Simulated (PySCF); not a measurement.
C5H9O2 (doublet state).
Cartesian coordinates in Å at the GFN2-xTB level; atoms count from 1:
```xyz
16
C5H9O2 angstrom
C     -1.6075   -0.4737    1.4146
O     -0.4033    0.1545    1.2716
C      0.1329    0.1610   -0.0233
C      0.7442   -1.1810   -0.3988
O      1.8671   -1.4821    0.3891
C     -0.5163    1.0157   -1.0737
C      0.7901    1.4339   -0.4587
H     -2.2469   -0.5816    0.5571
H     -2.0032   -0.4116    2.4082
H     -0.0275   -1.9604   -0.2874
H      1.0901   -1.1669   -1.4337
H      1.6289   -1.3435    1.3142
H     -0.5247    0.6582   -2.0914
H     -1.3997    1.5680   -0.7911
H      1.6931    1.3591   -1.0436
H      0.7752    2.2596    0.2355
```

The hyperfine couplings belong to this conformer and change with its torsions.

As a line formula: `[CH2]OC1(CO)CC1` [radical].

Computed with PySCF, UKS B3LYP, pcH-1 on C H O, non-relativistic, mean-field spin-orbit, GIAO. Geometry: GFN2-xTB, one conformer, isolated molecule. A GFN2-xTB geometry isn't a minimum of the functional, and hyperfine couplings can be far from their values at a DFT geometry. No stability test was run, so a lower SCF solution isn't excluded.

(1) The isotropic 13C couplings, averaged over equivalent nuclei, are +137.4, -5.7, +1.7 MHz. Assign them to C1; C3; C6/C7.

(2) The isotropic 17O couplings are -22.1, -0.6 MHz. Assign them to O2; O5.

## Answers

(1) 
```
 site  a_iso (MHz)  ρ(0) (bohr⁻³)                 position  distance from C1 (Å)  spin population  largest |T| (MHz)
   C1       +137.4        +0.1222  largest spin population                  0.00            +0.94              150.6
   C3         -5.7        -0.0050          2 bonds from C1                  2.35            -0.01                2.8
C6/C7         +1.7        +0.0015          3 bonds from C1                  3.34             0.00                1.3
```

(2) 
```
site  a_iso (MHz)  ρ(0) (bohr⁻³)         position  distance from C1 (Å)  spin population  largest |T| (MHz)
  O2        -22.1        +0.0365   1 bond from C1                  1.37            +0.12               68.4
  O5         -0.6        +0.0010  4 bonds from C1                  3.76             0.00                0.7
```

ρ(0) is the spin density at the nucleus and T the dipolar tensor; entries for several nuclei are means. The Mulliken spin populations are largest on C1 (+0.94) and O2 (+0.12). No atom but C1 exceeds +0.15. The angles at C1 add up to 354.2°, so it is nearly planar; its axial dipolar tensor and the negative couplings of its protons fit spin in a p orbital normal to that plane.

The spin density at the nucleus, in bohr⁻³, is negative for H8/H9 (-0.0097) and C3 (-0.0050), for instance. A restricted open-shell determinant has no negative spin density anywhere; here it arises because α and β orbitals differ (spin polarisation).

Means are taken over nuclei equivalent by connectivity, which assumes that they swap fast. The 1H value of -43.5 MHz is a mean of couplings from -46.6 to -40.3 MHz in this one geometry, not an average over conformers.

The run took 57 s (grids of density and orbitals included) on an Arm Neoverse V1 with one thread (shared host), and the process peaked at 0.96 GiB of memory.
